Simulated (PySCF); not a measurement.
# 29Si chemical shifts

One averaged value for each set of equivalent atoms, single conformer, gas phase, relativity neglected. σ from GIAO-PBE0/pcSseg-1; geometry: GFN2-xTB; PySCF.

Shieldings were converted by a linear fit to measured shifts: 29Si: δ = 279.94 − 0.822σ (rms 8.9 ppm, 72 shifts, 25.8 ppm with the 6 outliers that the fit left out vs TMS, solution or neat liquid). A few per cent of atoms miss by over 2 rms, more outside the fitted compound classes.

Question: Give the 29Si shifts of `C=N[Si@H]1C[SiH2][SiH2][SiH2]1`, `C[Si@@]([SiH3])(S)C#N`, `O=C=C(C=O)C[SiH2]Cl`, `CC#C[Si@@H]1C[SiH2][SiH2][SiH2]1`, `[SiH3]Oc1ccc(Cl)o1`, `C[SiH2]COC1CC1`, `C[C@@H](O)[C@H]1CC[SiH2]1`.

Answer: 
```json
{"compound": "[CH2:1]=[N:2][Si@H:3]1[CH2:4][SiH2:5][SiH2:6][SiH2:7]1", "environment": "Si3: silicon bonded to C, N, Si, H, in a 5-membered ring", "δ (ppm)": "-20.2"}
{"compound": "[CH2:1]=[N:2][Si@H:3]1[CH2:4][SiH2:5][SiH2:6][SiH2:7]1", "environment": "Si5: silicon bonded to C, Si, 2 H, in a 5-membered ring", "δ (ppm)": "-61.8"}
{"compound": "[CH2:1]=[N:2][Si@H:3]1[CH2:4][SiH2:5][SiH2:6][SiH2:7]1", "environment": "Si7: silicon bonded to 2 Si, 2 H, in a 5-membered ring", "δ (ppm)": "-105.4"}
{"compound": "[CH2:1]=[N:2][Si@H:3]1[CH2:4][SiH2:5][SiH2:6][SiH2:7]1", "environment": "Si6: silicon bonded to 2 Si, 2 H, in a 5-membered ring", "δ (ppm)": "-107.1"}
{"compound": "[CH3:1][Si@@:2]([SiH3:3])([SH:4])[C:5]#[N:6]", "environment": "Si2: silicon bonded to 2 C, S, Si", "δ (ppm)": "-25.5"}
{"compound": "[CH3:1][Si@@:2]([SiH3:3])([SH:4])[C:5]#[N:6]", "environment": "Si3: silicon bonded to Si, 3 H", "δ (ppm)": "-94.9"}
{"compound": "O=C=C(C=O)C[SiH2]Cl", "environment": "silicon bonded to C, Cl, 2 H", "δ (ppm)": "-42.8"}
{"compound": "[CH3:1][C:2]#[C:3][Si@@H:4]1[CH2:5][SiH2:6][SiH2:7][SiH2:8]1", "environment": "Si4: silicon bonded to 2 C, Si, H, in a 5-membered ring", "δ (ppm)": "-53.1"}
{"compound": "[CH3:1][C:2]#[C:3][Si@@H:4]1[CH2:5][SiH2:6][SiH2:7][SiH2:8]1", "environment": "Si6: silicon bonded to C, Si, 2 H, in a 5-membered ring", "δ (ppm)": "-63.9"}
{"compound": "[CH3:1][C:2]#[C:3][Si@@H:4]1[CH2:5][SiH2:6][SiH2:7][SiH2:8]1", "environment": "Si8: silicon bonded to 2 Si, 2 H, in a 5-membered ring", "δ (ppm)": "-107.0"}
{"compound": "[CH3:1][C:2]#[C:3][Si@@H:4]1[CH2:5][SiH2:6][SiH2:7][SiH2:8]1", "environment": "Si7: silicon bonded to 2 Si, 2 H, in a 5-membered ring", "δ (ppm)": "-108.9"}
{"compound": "[SiH3]Oc1ccc(Cl)o1", "environment": "silicon bonded to O, 3 H", "δ (ppm)": "-36.6"}
{"compound": "C[SiH2]COC1CC1", "environment": "silicon bonded to 2 C, 2 H", "δ (ppm)": "-44.2"}
{"compound": "C[C@@H](O)[C@H]1CC[SiH2]1", "environment": "silicon bonded to 2 C, 2 H, in a 4-membered ring", "δ (ppm)": "-34.0"}
```

Question: Order these by 29Si shift, lowest first.
A. CCC[C@H]1OC[SiH2]1
B. C[Si]1(C)CCCO1
C. C[Si](O)(O)OC=O

Answer: C (-36.9 ppm, silicon bonded to C, 3 O), A (-25.8 ppm, silicon bonded to 2 C, 2 H, in a 4-membered ring), B (19.7 ppm, silicon bonded to 3 C, O, in a 5-membered ring).

Timing: 10 timed runs behind this (PBE0/pcSseg-1 NMR shielding; inputs of 13 to 20 atoms) took 31 to 61 s of wall time each (median 47 s), on one thread of Arm Neoverse N1 or Arm Neoverse V1. The hosts were shared, so the times are rough.
